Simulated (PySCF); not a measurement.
# 17O chemical shifts

Computational details: structure optimised with GFN2-xTB, σ from GIAO-PBE0/pcSseg-1, in PySCF 2.14 (non-relativistic, single conformer, no solvent, averaged over atoms made equivalent by symmetry, fast rotation or ring inversion).

Shieldings were converted by a linear fit to measured shifts: 17O (scatter 10.7 ppm rms, 12.2 ppm with the 3 outliers that the fit left out vs liquid water, solution or neat liquid). Occasional misses reach two or three times the rms, and more in compound classes unlike the fitted ones.

Question: Give the 17O shifts of `C[S@@](=O)CCC#N`, `C[C@@H]1CC[C@@H](C(=O)Cl)[C@H]1F`, `C=C/C(C)=C/[S@@](C)=O`, `C=C[C@@H](CC)[C@H](F)C(=O)Cl`, `COC[P@](C)(=O)C(C)C`, `CC[P@](=O)(O)CC(C)C`, `FC(F)(F)CC[C@H]1CCOC1`.

Answer: 
```tsv
compound	environment	δ (ppm)
C[S@@](=O)CCC#N	S=O oxygen	3.5
C[C@@H]1CC[C@@H](C(=O)Cl)[C@H]1F	carbonyl oxygen	500.2
C=C/C(C)=C/[S@@](C)=O	S=O oxygen	-3.4
C=C[C@@H](CC)[C@H](F)C(=O)Cl	carbonyl oxygen	496.2
[CH3:1][O:2][CH2:3][P@:4]([CH3:5])(=[O:6])[CH:7]([CH3:8])[CH3:9]	O6: P=O oxygen	61.3
[CH3:1][O:2][CH2:3][P@:4]([CH3:5])(=[O:6])[CH:7]([CH3:8])[CH3:9]	O2: ether oxygen	-33.1
[CH3:1][CH2:2][P@:3](=[O:4])([OH:5])[CH2:6][CH:7]([CH3:8])[CH3:9]	O4: P=O oxygen	94.2
[CH3:1][CH2:2][P@:3](=[O:4])([OH:5])[CH2:6][CH:7]([CH3:8])[CH3:9]	O5: oxygen bonded to P, H	60.4
FC(F)(F)CC[C@H]1CCOC1	ether oxygen	10.2
```

Timing: 7 timed runs behind this (PBE0/pcSseg-1 NMR shielding; inputs of 14 to 24 atoms) took 24 s to 2.6 min of wall time each (median 56 s), on one thread of AMD EPYC 7R13 or Arm Neoverse V1 (where recorded). Some hosts were shared with other jobs, which can slow a run.
